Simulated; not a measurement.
Reactions of C₁₂H₁₄O₂, SMILES `CC(C)C(=O)CC(=O)c1ccccc1`.

Gas-phase electronic energies from the program, PBE0-D4/def2-TZVP geometries. CCSD(T)/CBS adds triple-zeta CCSD(T) − MP2 to the extrapolated MP2 energy (def2 sets, frozen cores). This one scheme is used for every species, atoms too. Functionals use def2-TZVPP. No spin–orbit coupling; open shells (•) take unrestricted orbitals. Spin–orbit coupling would lower the free atoms: a little for C, O. One conformer a species, not always the lowest.

```json
{"reaction": "`CC(C)C(=O)CC(=O)c1ccccc1` → `CC(C)C(=O)/C=C(\\O)c1ccccc1`", "CCSD/CBS(def2) (kJ/mol)": "-5", "r2SCAN-D4 (kJ/mol)": "-28", "ωB97M-V (kJ/mol)": "-11", "CCSD(T)/CBS(def2) (kJ/mol)": "-11"}
{"reaction": "`CC(C)C(=O)CC(=O)c1ccccc1` + CH₄ → `CC(=O)CC(=O)c1ccccc1` + `CCC`", "CCSD/CBS(def2) (kJ/mol)": "11", "r2SCAN-D4 (kJ/mol)": "13", "ωB97M-V (kJ/mol)": "13", "CCSD(T)/CBS(def2) (kJ/mol)": "15"}
{"reaction": "`CC(C)C(=O)CC(=O)c1ccccc1` → 12 C• + 14 H• + 2 O•", "CCSD/CBS(def2) (kJ/mol)": "12628", "r2SCAN-D4 (kJ/mol)": "12988", "ωB97M-V (kJ/mol)": "12935", "CCSD(T)/CBS(def2) (kJ/mol)": "12865"}
{"reaction": "`CC(C)C(=O)CC(=O)c1ccccc1` + `FC(F)F` → `O=C(CC(=O)C(F)(F)F)c1ccccc1` + `CCC`", "CCSD/CBS(def2) (kJ/mol)": "35", "r2SCAN-D4 (kJ/mol)": "34", "ωB97M-V (kJ/mol)": "32", "CCSD(T)/CBS(def2) (kJ/mol)": "38"}
{"reaction": "`CC(C)C(=O)CC(=O)c1ccccc1` + `CC=O` → `CC(=O)CC(=O)C(C)C` + `O=Cc1ccccc1`", "CCSD/CBS(def2) (kJ/mol)": "-6", "r2SCAN-D4 (kJ/mol)": "-7", "ωB97M-V (kJ/mol)": "-5", "CCSD(T)/CBS(def2) (kJ/mol)": "-4"}
{"reaction": "`CC(C)C(=O)CC(=O)c1ccccc1` + `CC(C)C` → `CC(C)C(=O)CC(=O)C(C)(C)C` + `c1ccccc1`", "CCSD/CBS(def2) (kJ/mol)": "9", "r2SCAN-D4 (kJ/mol)": "17", "ωB97M-V (kJ/mol)": "9", "CCSD(T)/CBS(def2) (kJ/mol)": "9"}
{"reaction": "`CC(C)C(=O)CC(=O)c1ccccc1` + CH₄ → `CC(=O)CC(=O)C(C)C` + `c1ccccc1`", "CCSD/CBS(def2) (kJ/mol)": "16", "r2SCAN-D4 (kJ/mol)": "26", "ωB97M-V (kJ/mol)": "21", "CCSD(T)/CBS(def2) (kJ/mol)": "22"}
{"reaction": "`CC(C)C(=O)CC(=O)c1ccccc1` + `CC=O` → `CC(=O)CC(=O)c1ccccc1` + `CC(C)C=O`", "CCSD/CBS(def2) (kJ/mol)": "-1", "r2SCAN-D4 (kJ/mol)": "-2", "ωB97M-V (kJ/mol)": "-1", "CCSD(T)/CBS(def2) (kJ/mol)": "0"}
{"reaction": "`CC(C)C(=O)CC(=O)c1ccccc1` + H–F → `O=C(F)c1ccccc1` + `CC(=O)C(C)C`", "CCSD/CBS(def2) (kJ/mol)": "-12", "r2SCAN-D4 (kJ/mol)": "-28", "ωB97M-V (kJ/mol)": "-24", "CCSD(T)/CBS(def2) (kJ/mol)": "-7"}
{"reaction": "`CC(C)C(=O)CC(=O)c1ccccc1` + H₂ → `CC(=O)C(C)C` + `O=Cc1ccccc1`", "CCSD/CBS(def2) (kJ/mol)": "-41", "r2SCAN-D4 (kJ/mol)": "-28", "ωB97M-V (kJ/mol)": "-33", "CCSD(T)/CBS(def2) (kJ/mol)": "-32"}
```

Largest T1 diagnostic: 0.014, for `CC=O`.

Wall-clock times of runs on species here (2 to 30 atoms): PBE0-D4/def2-TZVPP single point (18 runs), 0.05 to 17 s each on 2 to 11 threads, plus one NVIDIA H100 GPU for 9 of the runs; B97M-V/def2-TZVPP single point (15 runs), 0.15 to 14 s each on 2 to 11 threads, plus one NVIDIA H100 GPU for 6 of the runs; PBE0-D4/def2-TZVP relaxation (18 runs), 0.15 to 54 s each on 2 to 11 threads, plus one NVIDIA H100 GPU for 9 of the runs; CCSD(T)/def2-TZVPP single point (18 runs), 0.1 s to 3.4 min each on 2 to 11 threads, plus one NVIDIA H100 GPU for 9 of the runs. They ran on various AMD EPYC, Arm Neoverse and Intel Xeon processors (where recorded). Some hosts and some GPUs were shared, and the program was a development build.
